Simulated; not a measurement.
One change: `CCCCS` becomes `CCCCSCCCC`.

PBE0-D4/def2-TZVP geometries, multiplicity 1. Each molecule was computed in one conformer, which needn't be the lowest.

```csv
property,`CCCCS`
HOMO energy (ωB97M-V/def2-TZVPP) / eV,-8.96
HOMO energy (PBE/def2-TZVPP) / eV,-5.46
size of the dipole moment (ωB97M-V/def2-TZVPP) / D,1.71
HOMO energy (PBE0/def2-TZVPP) / eV,-6.71
HOMO–LUMO gap (PBE0/def2-TZVPP) / eV,7.25
HOMO energy (B3LYP/def2-TZVPP) / eV,-6.47
```

(1) What does the change do to each property? (Estimate.)

Results:

(1) The program gave:
```
                                          property  `CCCCSCCCC`  shift
             HOMO energy (ωB97M-V/def2-TZVPP) / eV        -8.36   0.60
                 HOMO energy (PBE/def2-TZVPP) / eV        -4.91   0.55
size of the dipole moment (ωB97M-V/def2-TZVPP) / D         1.73   0.02
                HOMO energy (PBE0/def2-TZVPP) / eV        -6.12   0.59
              HOMO–LUMO gap (PBE0/def2-TZVPP) / eV         6.94  -0.31
               HOMO energy (B3LYP/def2-TZVPP) / eV        -5.90   0.57
```

With PBE0 the HOMO rises by 0.59 eV and the LUMO rises by 0.28 eV, so the gap narrows by about 0.31 eV. PBE moves the HOMO by 0.55 eV and ωB97M-V by 0.60 eV. Dipoles are sizes alone; their direction can turn.

B3LYP here is the variant with VWN-RPA as its local correlation; programs differ in this.

Positive LUMOs are unbound, so they and the gaps depend on the basis.

Wall times of runs on species here (15 to 27 atoms): PBE0-D4/def2-TZVPP single point (2 runs), 4.6 to 12 s each on 4 to 5 threads, plus one NVIDIA H100 GPU for one of the runs; PBE0-D4/def2-TZVP vibrational analysis, 4.7 min on 4 threads. They ran on AMD EPYC 7R13 or Arm Neoverse V1. The hosts and some GPUs were shared, and the program was a development build.
